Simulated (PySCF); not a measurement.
The aim was a calculation of C2H6N, charge -1, singlet, at a GFN2-xTB geometry with B3LYP/6-31+G*, IEF-PCM(water) run with PySCF.

Here is a job for PySCF.
```python
from pyscf import gto, scf, dft, solvent

mol = gto.M(
    atom='''
C    -0.004507   -0.160121    1.144233
N     0.053592    0.635779   -0.000020
C    -0.022366   -0.158688   -1.144223
H     0.829777   -0.943692    1.239897
H     0.055292    0.465160    2.046813
H    -0.956585   -0.793113    1.253932
H     0.810315   -0.942130   -1.253877
H     0.023344    0.467724   -2.046843
H    -0.976047   -0.791551   -1.239842
''',
    basis='6-31+g*',
    charge=-1,
    spin=0,
    verbose=4,
)

mf = dft.RKS(mol)
mf.xc = 'b3lyp'
mf = mf.PCM()
mf.with_solvent.method = 'IEF-PCM'
mf.with_solvent.eps = 1.78
mf.kernel()
```

Output, abridged:

```
PySCF version 2.14.0

[INPUT] verbose = 4
[INPUT] num. atoms = 9
[INPUT] num. electrons = 26
[INPUT] charge = -1
[INPUT] spin (= nelec alpha-beta = 2S) = 0
[INPUT] symmetry False subgroup None
[INPUT] Mole.unit = angstrom
[INPUT] Symbol           X                Y                Z      unit          X                Y                Z       unit  Magmom
[...]
nuclear repulsion = 77.4959630801076
number of shells = 36
number of NR pGTOs = 117
number of NR cGTOs = 66
basis = 6-31+g*
ecp = {}

******** <class 'pyscf.solvent._attach_solvent.PCMRKS'> ********
method = PCMRKS
initial guess = minao
damping factor = 0
level_shift factor = 0
DIIS = <class 'pyscf.scf.diis.CDIIS'>
diis_start_cycle = 1
diis_space = 8
diis_damp = 0
SCF conv_tol = 1e-09
SCF conv_tol_grad = None
SCF max_cycles = 50
direct_scf = True
direct_scf_tol = 1e-13
XC library pyscf.dft.libxc version 7.1.2
    S. Lehtola, C. Steigemann, M. J. T. Oliveira, and M. A. L. Marques,  SoftwareX 7, 1–5 (2018)
XC functionals = b3lyp
    P. J. Stephens, F. J. Devlin, C. F. Chabalowski, and M. J. Frisch,  J. Phys. Chem. 98, 11623 (1994)
radial grids:
    Treutler-Ahlrichs [JCP 102, 346 (1995); DOI:10.1063/1.469408] (M4) radial grids

becke partition: Becke, JCP 88, 2547 (1988); DOI:10.1063/1.454033
pruning grids: <function nwchem_prune>
grids dens level: 3
symmetrized grids: False
atomic radii adjust function: <function treutler_atomic_radii_adjust>
small_rho_cutoff = 0
******** <class 'pyscf.solvent.pcm.PCM'> (In testing) ********

WARN: PCM is an experimental feature. It is still in testing.
Features and APIs may be changed in the future.

lebedev_order = 29 (302 grids per sphere)
eps = 1.78
frozen = False
Set gradient conv threshold to 3.16228e-05
Initial guess from minao.
tot grids = 100992
PCM E_diel = -0.000118484422008586
Solvent Energy = -0.000118484422008586
init E= -134.545632581983
[...]
PCM E_diel = -0.0543674841821274
Solvent Energy = -0.0543674841821274
cycle= 1 E= -134.432651497492  delta_E= 0.113  |g|= 0.672  |ddm|= 2.51
[...]
PCM E_diel = -0.0745856029565563
Solvent Energy = -0.0745856029565563
cycle= 2 E= -132.485079393862  delta_E= 1.95  |g|= 2.19  |ddm|= 35.1
[...]
PCM E_diel = -0.0461471287731635
Solvent Energy = -0.0461471287731635
cycle= 3 E= -134.558219004209  delta_E= -2.07  |g|= 0.21  |ddm|= 35.1
[...]
PCM E_diel = -0.0443067630605207
Solvent Energy = -0.0443067630605207
cycle= 4 E= -134.564100384487  delta_E= -0.00588  |g|= 0.146  |ddm|= 0.378
[...]
PCM E_diel = -0.0434502673385834
Solvent Energy = -0.0434502673385834
cycle= 5 E= -134.569410936263  delta_E= -0.00531  |g|= 0.019  |ddm|= 0.165
[...]
PCM E_diel = -0.0434086546200386
Solvent Energy = -0.0434086546200386
cycle= 6 E= -134.569492330328  delta_E= -8.14e-05  |g|= 0.00357  |ddm|= 0.022
[...]
PCM E_diel = -0.0434462281520257
Solvent Energy = -0.0434462281520257
cycle= 7 E= -134.569496182754  delta_E= -3.85e-06  |g|= 0.000746  |ddm|= 0.00668
[...]
PCM E_diel = -0.0434484419905377
Solvent Energy = -0.0434484419905377
cycle= 8 E= -134.569496346559  delta_E= -1.64e-07  |g|= 0.000181  |ddm|= 0.00123
[...]
PCM E_diel = -0.0434495251789472
Solvent Energy = -0.0434495251789472
cycle= 9 E= -134.56949635826  delta_E= -1.17e-08  |g|= 1.3e-05  |ddm|= 0.000504
[...]
PCM E_diel = -0.0434496259619236
Solvent Energy = -0.0434496259619236
cycle= 10 E= -134.569496358339  delta_E= -7.86e-11  |g|= 1.52e-06  |ddm|= 3.8e-05
[...]
PCM E_diel = -0.043449642681368
Solvent Energy = -0.043449642681368
Extra cycle  E= -134.56949635834  delta_E= -1.31e-12  |g|= 2.08e-06  |ddm|= 8.34e-06
converged SCF energy = -134.56949635834
```

### Question
What went wrong, and how is it mended?

### Answer
The optical dielectric constant of water was typed for the static one. The run ends without an error, but with the wrong result: -134.56950 Eh against -134.62933 Eh for the correct input (37.54 kcal/mol). Mend: 78.3553.
```diff
 mf.with_solvent.method = 'IEF-PCM'
-mf.with_solvent.eps = 1.78
+mf.with_solvent.eps = 78.3553
 mf.kernel()
```
